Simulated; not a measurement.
Reactions of `CC[TeH]`.

Isolated molecules relaxed with PBE0-D4/def2-TZVP; ΔE leaves out vibrations. CBS: MP2 limit from def2 TZ/QZ plus the TZ coupled-cluster correction, frozen cores. This one scheme is used for every species, atoms too. DFT in def2-TZVPP. Open shells (•) are unrestricted, without spin–orbit coupling. Elements past krypton have def2 core potentials. Bonds to Te are less sure, by a few kJ/mol each and by 10 to 20 or more in all where they break to atoms, as the def2 sets lack core-valence functions. Each species was taken in one conformer, which may not be the lowest.

```json
{"reaction": "`CC[TeH]` + `OBO` → `OB(O)[TeH]` + `CC`", "CCSD(T)/CBS(def2) (kcal/mol)": "-15.3"}
{"reaction": "`CC[TeH]` + PH₃ → `P[TeH]` + `CC`", "CCSD(T)/CBS(def2) (kcal/mol)": "?"}
{"reaction": "`CC[TeH]` + `[NH2][AlH][SiH3]` → `[NH2][AlH][SiH2][TeH]` + `CC`", "CCSD(T)/CBS(def2) (kcal/mol)": "-25.0"}
{"reaction": "`CC[TeH]` + `C[SiH2]O` → `O[SiH2]C[TeH]` + `CC`", "CCSD(T)/CBS(def2) (kcal/mol)": "-2.7"}
{"reaction": "`CC[TeH]` + H₂ → H₂Te + `CC`", "CCSD(T)/CBS(def2) (kcal/mol)": "?"}
{"reaction": "`CC[TeH]` → H• + `CC[Te]`•", "CCSD(T)/CBS(def2) (kcal/mol)": "75.4"}
{"reaction": "`CC[TeH]` + `[OH]`• → `CC[Te]`• + H₂O", "CCSD(T)/CBS(def2) (kcal/mol)": "-51.1"}
{"reaction": "`CC[TeH]` → `C[Te]C`", "CCSD(T)/CBS(def2) (kcal/mol)": "-3.2"}
{"reaction": "`CC[TeH]` + `C=N[SiH2]NC` → `CC[Te]C` + `C=N[SiH2]N`", "CCSD(T)/CBS(def2) (kcal/mol)": "?"}
{"reaction": "`CC[TeH]` + `C[Si](O)(F)Cl` → `CCO[Si](C)(F)Cl` + H₂Te", "CCSD(T)/CBS(def2) (kcal/mol)": "11.4"}
```

(1) Fill in the missing values. (Best estimate.)

Largest T1 diagnostic: 0.013, for `[NH2][AlH][SiH3]`.

Answers

(1) The calculation gave: `CC[TeH]` + PH₃ → `P[TeH]` + `CC`: -15.8 kcal/mol; `CC[TeH]` + H₂ → H₂Te + `CC`: -12.4 kcal/mol; `CC[TeH]` + `C=N[SiH2]NC` → `CC[Te]C` + `C=N[SiH2]N`: -12.4 kcal/mol.

Wall-clock times of runs on species here (2 to 15 atoms): PBE0-D4/def2-TZVPP single point (21 runs), 0.05 to 9.5 s each on 2 to 4 threads, plus one NVIDIA H100 GPU for one of the runs; PBE0-D4/def2-TZVP vibrational analysis (16 runs), 0.15 s to 3.5 min each on 2 to 4 threads. They ran on various AMD EPYC, Arm Neoverse and Intel Xeon processors (where recorded). Some hosts and some GPUs were shared, so the times are rough. The program was a development build.
